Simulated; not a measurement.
Species: Mg. Configuration: [Ne] 3s1 4s1 (not the ground configuration). All-electron calculation, scalar-relativistic Kohn-Sham, r2SCAN, spin-polarised, spherical densities, finite nucleus; open shells are filled with parallel spins first; meta-GGA in the generalised Kohn-Sham scheme; Fermi nuclear charge, rms radius 3.057 fm. Program: a radial shooting solver on a logarithmic mesh with Libxc functionals.

X-ray form factor f0, the Fourier transform of the density (f0(0) = 12):

sin(theta)/lambda (1/angstrom),f0 (electrons)
0.05,10.942
0.1,10.125
0.15,9.484
0.2,8.775
0.25,8.098
0.3,7.447
0.4,6.183
0.5,5.026
0.6,4.057
0.8,2.736
1,2.031
1.25,1.604
1.5,1.389
2,1.119

The run behind this took 0.23 s of wall time on one thread (processor not recorded).
